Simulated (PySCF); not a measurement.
Finite-field polarisability of C²⁺ (carbon, charge +2)

[He] 2s2, closed-shell 1S. All numbers are calculated (PySCF 2.14, scalar relativity by spin-free X2C-1e, in x2c-TZVPPall with one added diffuse shell each of s, p, d type (6s4p3d1f, 40 functions)). Frozen: 1s2. Energy changes in a uniform field (μhartree):

| axis | F (au) | HF | MP2 | CCSD | CCSD(T) |
| --- | --- | --- | --- | --- | --- |
| x | 0.0067 | -100.777 | -95.464 | -85.813 | -85.813 |
| x | 0.0134 | -403.106 | -381.869 | -343.295 | -343.295 |

**Question.** Derive α along x at CCSD(T) from the two fields.

**Answer.** With ΔE = −αF²/2 − γF⁴/24, α = −(16 ΔE(F) − ΔE(2F))/(6F²) = 3.823 bohr³.

**Question.** And the mean polarisability at each level?

**Answer.** HF 4.490, MP2 4.253, CCSD 3.823, CCSD(T) 3.823 bohr³.
